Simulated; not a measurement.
Abridged output of a molecular run:

```
Functional definition: HF
1756 factors; integrals over basis functions are off by at most 1.1e-3 eV
mean field evaluation 1: about -10500.2034 eV, gradient 4.1e1 eV
mean field evaluation 2: about -10500.3373 eV, gradient 4.1e1 eV
mean field evaluation 4: about -10504.8613 eV, gradient 3.7e0 eV
mean field evaluation 8: about -10504.9268 eV, gradient 2.1e-1 eV
mean field -10504.92698338 eV, -386.0489461440 hartree, gradient 4.6e-6 eV, S^2 0.000000; 0 other end points of the search recorded, 0 dependent functions left out
9 core orbitals not correlated: weight in the atoms' cores, before any rotation towards them, 1.000 or more for the frozen orbitals, at most 0.000 for the correlated occupied ones
reference -10504.92698338 eV, -386.0489461440 hartree; 14, 14 occupied and 283, 283 virtual orbitals, 1756 factors
second order -19.34253088 eV of doubles, -0.00000000 eV of singles
cycle   1  -20.54319327 eV  change    -1.2e0 eV  update   9.0e-2
cycle   2  -21.08457921 eV  change   -5.4e-1 eV  update   2.8e-2
cycle   3  -21.14908630 eV  change   -6.5e-2 eV  update   1.1e-2
cycle   4  -21.14581289 eV  change    3.3e-3 eV  update   3.3e-3
cycle   5  -21.14522508 eV  change    5.9e-4 eV  update   1.7e-3
cycle   6  -21.14505582 eV  change    1.7e-4 eV  update   6.5e-4
cycle   7  -21.14496843 eV  change    8.7e-5 eV  update   2.9e-4
cycle   8  -21.14503778 eV  change   -6.9e-5 eV  update   1.2e-4
cycle   9  -21.14504865 eV  change   -1.1e-5 eV  update   3.5e-5
cycle  10  -21.14503302 eV  change    1.6e-5 eV  update   1.5e-5
perturbative correction -0.78038934 eV, -0.0286787794 hartree
Total energy: -10526.85240574 eV, -386.8546905542 hartree
```

Its atoms:

Cartesian coordinates in Å:
```
B -1.191 -1.476 1.336
Al -0.661 -0.076 -0.174
C -2.012 0.600 -1.430
C 1.190 0.586 -0.324
C 2.201 0.081 0.704
H -1.131 -2.667 1.184
H -1.581 -1.154 2.427
H -1.566 1.095 -2.297
H -2.676 -0.190 -1.794
H -2.654 1.336 -0.930
H 1.533 0.351 -1.341
H 1.144 1.684 -0.305
H 2.298 -1.008 0.673
H 3.202 0.496 0.546
H 1.904 0.342 1.724
```

Q: Which basis set was used?
A. def2-TZVPP
B. def2-TZVPPD
C. cc-pV(Q+d)Z
D. def2-QZVPP

A: A. It gives 306 functions.

Q: Write the keys of the input that set method, charge and spin (a neutral closed shell needs none for the last two).

A: 
```yaml
correlation: {method: ccsd_t}
```

Wall time of a run on this molecule (15 atoms): CCSD(T)/def2-TZVPP single point, 16 min. It ran on 4 threads of Arm Neoverse V1. The host was shared, so the time is rough. The program was a development build.
